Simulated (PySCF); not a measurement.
NO, charge +1, singlet, geometry from GFN2-xTB (a state made from the parent by changing its charge). Base run: TPSS/cc-pVDZ run with PySCF.

The PySCF input:
```python
from pyscf import gto, scf, dft

mol = gto.Mole()
mol.atom = '''
    N    -0.00000000   -0.00000000   -0.56105301
    O     0.00000000    0.00000000    0.49092138
'''
mol.basis = 'cc-pvdz'
mol.charge = 1
mol.verbose = 4
mol.build()

mf = dft.RKS(mol)
mf.xc = 'tpss'
mf.kernel()
```

Variants of this job, named by their change:

```tsv
change	ΔE vs base (mEh)	SCF cycles
base	0.000	8
level_shift = 0.5 (with mf.max_cycle = 100)	0.000	14
DIIS = ADIIS	0.000	18
init_guess = atom	0.000	8
init_guess = vsap	0.000	9
init_guess = huckel	0.000	10
diis_space = 20	0.000	8
init_guess = mod_huckel	0.000	9
level_shift = 1.0 (with mf.max_cycle = 100)	0.000	20
solver = newton; init_guess = 1e	0.000	-
diis_space = 4	0.000	8
conv_tol = 1e-6	0.000	6
level_shift = 0.1 (with mf.max_cycle = 100)	0.000	7
```
